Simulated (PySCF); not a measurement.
C2H4Cl2, singlet, geometry from GFN2-xTB.

The PySCF input:
```python
from pyscf import gto, scf, dft

mol = gto.Mole()
mol.atom = '''
    C    -1.61498360   -0.56133040    0.30507019
    C    -0.17873453   -0.14046863    0.51016816
    Cl    0.91867628   -1.17800888   -0.43701250
    Cl    0.05348245    1.55551727    0.01251511
    H    -1.88972548   -0.47586995   -0.74339344
    H    -1.74153944   -1.59452356    0.62060197
    H    -2.27012343    0.07550472    0.89523765
    H     0.13699873   -0.21195951    1.55257940
'''
mol.basis = 'pcseg-0'
mol.verbose = 4
mol.max_memory = 1800
mol.build()

mf = dft.RKS(mol)
mf.xc = 'b3lyp'
mf = mf.density_fit(auxbasis='def2-universal-jkfit')
mf.kernel()
```

**Question.** What does this run give for the Mulliken (on the basis functions themselves) charges in atom order, number of basis functions, HOMO energy, total energy?

**Answer.** 
| Quantity | Result |
|---|---|
| Mulliken (on the basis functions themselves) charges in atom order | C1 -0.44, C2 -0.64, Cl3 0.04, Cl4 0.04, H5 0.23, H6 0.23, H7 0.23, H8 0.32 |
| number of basis functions | 52 |
| HOMO energy | -8.27 eV |
| total energy | -997.745891 Ha |
